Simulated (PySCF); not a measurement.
**¹⁵N chemical shifts**

[PySCF: coordinates at the GFN2-xTB level; NMR shieldings at PBE0/pcSseg-1/GIAO; non-relativistic; gas phase; single conformer; one averaged value for each set of equivalent atoms]

Shieldings were converted by a linear fit to measured shifts: ¹⁵N (scatter 6.3 ppm rms vs CH3NO2, solution or neat liquid). A few per cent of atoms miss by over 2 rms, more outside the fitted compound classes.

Problem. Give the ¹⁵N shifts of `C=C[P@@](=O)(CC#N)CCC`, `C#Cc1cnn([SiH](C)C)n1`, `C#Cc1nn(CC)nc1[SiH3]`, `C#CC=C=CC#N`, `C#Cc1ncn([SiH](C)C)n1`, `C/C(C#N)=N/[SiH2]CCC#N`, `CC#CC#CC#N`.

Solution. 
| compound | environment | δ (ppm) |
| --- | --- | --- |
| C=C[P@@](=O)(CC#N)CCC | nitrile nitrogen | -113.8 |
| [CH:1]#[C:2][c:3]1[cH:4][n:5][n:6]([SiH:7]([CH3:8])[CH3:9])[n:10]1 | N10: pyridine-type nitrogen of an azole | -39.9 |
| [CH:1]#[C:2][c:3]1[cH:4][n:5][n:6]([SiH:7]([CH3:8])[CH3:9])[n:10]1 | N5: pyridine-type nitrogen of an azole | -42.9 |
| [CH:1]#[C:2][c:3]1[cH:4][n:5][n:6]([SiH:7]([CH3:8])[CH3:9])[n:10]1 | N6: pyrrole-type ring nitrogen | -129.9 |
| [CH:1]#[C:2][c:3]1[n:4][n:5]([CH2:6][CH3:7])[n:8][c:9]1[SiH3:10] | N8: pyridine-type nitrogen of an azole | -46.5 |
| [CH:1]#[C:2][c:3]1[n:4][n:5]([CH2:6][CH3:7])[n:8][c:9]1[SiH3:10] | N4: pyridine-type nitrogen of an azole | -51.4 |
| [CH:1]#[C:2][c:3]1[n:4][n:5]([CH2:6][CH3:7])[n:8][c:9]1[SiH3:10] | N5: pyrrole-type ring nitrogen | -126.7 |
| C#CC=C=CC#N | nitrile nitrogen | -94.3 |
| [CH:1]#[C:2][c:3]1[n:4][cH:5][n:6]([SiH:7]([CH3:8])[CH3:9])[n:10]1 | N10: pyridine-type nitrogen of an azole | -70.9 |
| [CH:1]#[C:2][c:3]1[n:4][cH:5][n:6]([SiH:7]([CH3:8])[CH3:9])[n:10]1 | N4: pyridine-type nitrogen of an azole | -112.6 |
| [CH:1]#[C:2][c:3]1[n:4][cH:5][n:6]([SiH:7]([CH3:8])[CH3:9])[n:10]1 | N6: pyrrole-type ring nitrogen | -167.8 |
| [CH3:1]/[C:2]([C:3]#[N:4])=[N:5]/[SiH2:6][CH2:7][CH2:8][C:9]#[N:10] | N5: imine nitrogen | -13.4 |
| [CH3:1]/[C:2]([C:3]#[N:4])=[N:5]/[SiH2:6][CH2:7][CH2:8][C:9]#[N:10] | N4: nitrile nitrogen | -109.6 |
| [CH3:1]/[C:2]([C:3]#[N:4])=[N:5]/[SiH2:6][CH2:7][CH2:8][C:9]#[N:10] | N10: nitrile nitrogen | -127.4 |
| CC#CC#CC#N | nitrile nitrogen | -113.7 |

Problem. Match the shifts -53.5, -113.7, -348.8 ppm to `CC#CC#CC#N`, `CC/N=C(/C)CF`, `C[C@@H]1[C@H](N)C[C@H]1F`.

Solution. -53.5: CC/N=C(/C)CF (imine nitrogen); -113.7: CC#CC#CC#N (nitrile nitrogen); -348.8: C[C@@H]1[C@H](N)C[C@H]1F (amine nitrogen).

Run times: 10 timed runs behind this (PBE0/pcSseg-1 NMR shielding; inputs of 10 to 22 atoms) took 11 s to 2.9 min of wall time each (median 40 s), on one thread of various Arm Neoverse and Intel Xeon processors (where recorded). Some hosts were shared, so the times are rough.
